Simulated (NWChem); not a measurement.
```tsv
	SMILES	formula	geometry optimised at
A	[F][Al]([F])[Cl]	AlClF2	PBE0/def2-SVP
B	[SiH3][Se]Br	SiH3SeBr	PBE-D3(BJ)/def2-SVP
C	[Cl][Ga]	GaCl, singlet	B3LYP/6-31G* (spherical d)
D	CN(C)BO	C2H8BNO	PBE0/def2-SVP
```

**Question.** Rank by lowest singlet excitation energy, lowest first, as NWChem gives it at LRC-wPBEh/6-31G*, full TDDFT. Flexible species stand in one conformer each, which need not be the lowest.

**Answer.** B (2.60 eV), C (4.88 eV), A (7.27 eV), D (7.61 eV)
